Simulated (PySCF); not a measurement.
# Electric field gradients and quadrupole coupling constants

Compound: C3H10OSi2.
Numbering: `[CH3:1][O:2][SiH2:3][C@H:4]1[CH2:5][SiH2:6]1` (hydrogens: H7, H8, H9 on C1; H10, H11 on Si3; H12 on C4; H13, H14 on C5; H15, H16 on Si6)

Cartesian coordinates in Å at the GFN2-xTB level; atoms count from 1:
```xyz
16
C3H10OSi2 angstrom
C      2.936    0.598   -0.295
O      1.560    0.424   -0.391
Si     0.641   -0.574    0.503
C     -1.070   -0.248   -0.174
C     -2.249   -0.908    0.561
Si    -2.297    0.968    0.593
H      3.228    1.400   -0.974
H      3.227    0.866    0.724
H      3.463   -0.318   -0.574
H      0.756   -0.246    1.932
H      1.078   -1.971    0.344
H     -1.131   -0.339   -1.253
H     -1.990   -1.457    1.456
H     -2.938   -1.469   -0.056
H     -3.248    1.628   -0.288
H     -1.973    1.654    1.830
```

Field gradients from the PBE0/pcSseg-1 density (PySCF, non-relativistic), principal values in atomic units, ordered |Vxx| ≤ |Vyy| ≤ |Vzz|:

```csv
atom,Vxx,Vyy,Vzz
O2,-0.5135,-1.2175,1.7309
```

Problem. Find the asymmetry η = (Vxx − Vyy)/Vzz and the couplings χ = eQV/h (234.96 MHz × Q in barn × V in au), with Q(17O) = −0.0256 b.

Solution. 
| atom | environment | nucleus | η | χzz (MHz) | χxx (MHz) | χyy (MHz) |
| --- | --- | --- | --- | --- | --- | --- |
| O2 | silyl ether oxygen | 17O | 0.41 | -10.41 | 3.09 | 7.32 |

The tensor is traceless: Vxx + Vyy + Vzz = 0.

Problem. What is Vzz at O2 in SI units (1 au = 9.71736 × 10²¹ V/m²)?

Solution. 1.7309 au = 16.820 × 10²¹ V/m².

Problem. And the gradient at the other heavy atoms, for which no coupling is worked out here?

Solution. 
```
atom                  environment  Vzz (au)     η
  C1               methoxy carbon     0.392  0.05
 Si3         oxygen-bound silicon     0.395  0.05
  C4  sp3 carbon bound to silicon     0.124  0.67
  C5  sp3 carbon bound to silicon     0.130  0.15
 Si6                 SiH2 silicon    -0.141  0.82
```

Problem. What couplings would deuterons (Q(2H) = 0.00286 b) have in place of the hydrogens, at this geometry?

Solution. 
```csv
atom,bonded to,bond length (Å),Vzz (au),η,χzz (kHz)
H7,C1,1.091,0.3017,0.06,203
H8,C1,1.093,0.2965,0.08,199
H9,C1,1.093,0.2964,0.08,199
H10,Si3,1.471,0.1541,0.04,104
H11,Si3,1.472,0.1538,0.03,103
H12,C4,1.085,0.3305,0.07,222
H13,C5,1.081,0.3343,0.08,225
H14,C5,1.082,0.3343,0.07,225
H15,Si6,1.454,0.1706,0.07,115
H16,Si6,1.452,0.1722,0.06,116
```

Isolated species at its GFN2-xTB geometry (one conformer only). GFN2-xTB bond lengths can be off by several hundredths of an ångström, more for odd bonds, and the gradients follow them. A larger basis could move these couplings by a tenth or more.

Run time: the PBE0/pcSseg-1 NMR shielding run behind this (16 atoms in its input) took 82 s of wall time on one thread of Intel Xeon at 2.5 GHz, with a peak memory of 0.74 GiB. The host was shared with other jobs.
